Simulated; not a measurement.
Two isomers of AlFH2OZn: A = `[OH][Al]([F])[ZnH]`, B = `[OH][AlH][Zn][F]`.

Computed with an electronic-structure code on PBE0-D4/def2-TZVP structures; ΔE is electronic, products minus reactants. CCSD(T)/CBS adds triple-zeta CCSD(T) − MP2 to the extrapolated MP2 energy (def2 sets, frozen cores). DFT in def2-TZVPP. Scalar relativity is left out up to krypton. One conformer a species, not always the lowest.

(1) Which is lower in electronic energy at CCSD(T)/CBS, and by how much? (Best estimate.)

(2) Give E(B) − E(A) in kcal/mol with LDA (SPW92), B2PLYP, PBE-D4, HF/def2-TZVPP, r2SCAN-D4, CCSD(T)/def2-TZVPP, CCSD/def2-TZVPP. (Best estimate.)

(3) Does the order hold for the free energy at 298.15 K (harmonic terms from PBE0-D4)? (Best estimate.)

Largest T1 diagnostic: 0.016.

Results:

(1) The program gave: A, by 22.3 kcal/mol.

(2) The program gave: LDA (SPW92) 22.9, B2PLYP 23.2, PBE-D4 21.7, HF/def2-TZVPP 23.9, r2SCAN-D4 22.5, CCSD(T)/def2-TZVPP 24.3, CCSD/def2-TZVPP 24.4. None reverses the order clearly.

(3) Computed: Yes: G(B) − G(A) = +22.4 kcal/mol, for one conformer each.

At CCSD(T), def2-SVP lies +0.7 kcal/mol from the extrapolated value and def2-TZVPP +2.0 kcal/mol. From BLYP to BHLYP (50 % exact exchange), in def2-TZVPP and without D4, E(B) − E(A) moves by +2.5 kcal/mol.

Wall-clock times of runs on species here (6 atoms): PBE-D4/def2-TZVPP single point (2 runs), 3 to 3.1 s each; PBE0-D4/def2-TZVPP single point (2 runs), 3.7 to 3.8 s each; PBE0-D4/def2-TZVP relaxation (2 runs), 54 to 62 s each; PBE0-D4/def2-TZVP vibrational analysis (2 runs), 97 s to 1.8 min each. They ran on 2 threads of Arm Neoverse V1. The hosts were shared with other jobs. The program was a development build.
